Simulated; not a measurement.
Species: Er I. Configuration: [Kr] 4d10 4f12 5s2 5p5 6s2 7s1 (not the ground configuration). Calculated with a radial shooting solver on a logarithmic mesh with Libxc functionals: scalar-relativistic Kohn-Sham, XLYP, spin-polarised, spherical densities, finite nucleus; open shells are filled with parallel spins first (spin-orbit coupling, left out, can overturn this in heavy ions); Fermi nuclear charge, rms radius 5.2516 fm.

Normalised radial functions P(r) = r R(r), r in bohr:

r	5p up	6s up
0.0047	0.0159	0.0484
0.006577	0.0275	0.0550
0.009203	0.0465	0.0574
0.01278	0.0752	0.0516
0.01788	0.1171	0.0327
0.02502	0.1687	-0.0023
0.03501	0.2145	-0.0485
0.04899	0.2195	-0.0859
0.06855	0.1347	-0.0795
0.09592	-0.0595	-0.0049
0.1342	-0.2737	0.1004
0.1878	-0.2907	0.1200
0.2628	0.0300	-0.0217
0.3678	0.4284	-0.1811
0.5147	0.3749	-0.1030
0.7202	-0.2239	0.1786
1.008	-0.8236	0.3073
1.41	-0.9281	0.0630
1.973	-0.5995	-0.3684
2.74	-0.2399	-0.6181
3.834	-0.0526	-0.5353
5.364	-0.0054	-0.2679
7.507	-0.0002	-0.0790
10.5	0.0000	-0.0118
14.7	0.0000	-0.0007
20.57	0.0000	0.0000
28.78	0.0000	0.0000

5p up: eigenvalue -34.772 eV, 3 radial nodes at r = 0.0878, 0.257, 0.647 bohr, <r> = 1.46 bohr, 90 % of the charge inside 2.15 bohr. 6s up: eigenvalue -7.457 eV, 5 radial nodes at r = 0.0246, 0.0974, 0.253, 0.587, 1.48 bohr, <r> = 3.40 bohr, 90 % of the charge inside 4.95 bohr.

Empty levels of this run are not shown, since the potential may be unsettled where no density lies.

Timing: the run behind this needed 0.44 s on one thread (processor not recorded).
